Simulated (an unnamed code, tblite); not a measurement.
Forces on Cu(IH)(OH) (C₃H₅CuN₂O) at its r2SCAN-D4/def2-SVP geometry. The state is a singlet with charge 0.

The xTB rows come from tblite.

GFN1-xTB (tblite), largest force 2.76 eV/Å:

```xyz
12
positions Å, forces eV/Å
Cu    1.238    0.017   -1.755    0.625    0.116   -0.935
C     0.170    0.041   -0.261   -1.618    0.101    2.234
N    -0.534    1.087    0.271    0.134   -0.254   -0.051
C    -1.233    0.743    1.414    0.224   -0.316   -0.205
C    -0.975   -0.578    1.629    0.118    0.308   -0.280
N    -0.128   -0.972    0.608    0.024    0.233   -0.151
H    -0.522    2.008   -0.150   -0.059   -0.200    0.171
H    -1.845    1.448    1.969    0.235   -0.215   -0.241
H    -1.318   -1.252    2.409    0.157    0.201   -0.305
H     0.247   -1.906    0.490   -0.147    0.202    0.118
O     2.245    0.108   -3.214    0.249   -0.674   -0.044
H     2.658   -0.743   -3.410    0.059    0.498   -0.310
```

GFN2-xTB (tblite), largest force 1.45 eV/Å:

```
Cu 0.367 0.039 -0.534
C -0.850 0.057 1.172
N 0.046 0.033 -0.052
C 0.204 -0.279 -0.195
C 0.110 0.267 -0.250
N 0.031 -0.060 -0.032
H -0.051 -0.199 0.160
H 0.358 -0.373 -0.346
H 0.220 0.352 -0.461
H -0.142 0.195 0.113
O -0.179 -0.324 0.399
H -0.114 0.292 0.028
```

PBE-D4/def2-TZVP (unnamed code), largest force 0.34 eV/Å:

```
Cu -0.148 -0.052 0.231
C -0.014 0.024 0.005
N 0.012 0.056 -0.016
C -0.116 -0.004 0.134
C -0.086 0.013 0.143
N 0.020 -0.052 -0.022
H 0.001 0.001 -0.001
H 0.073 -0.098 -0.064
H 0.040 0.094 -0.093
H 0.003 -0.004 -0.004
O 0.089 0.234 -0.231
H 0.127 -0.213 -0.083
```

Wall time with 12 atoms in the input: PBE-D4/def2-TZVP single point in the unnamed code, 3.2 s on 4 threads, on Intel Xeon Platinum 8223CL. Time covers all that its run computed. The hosts were shared with other jobs. The unnamed code was a development build.
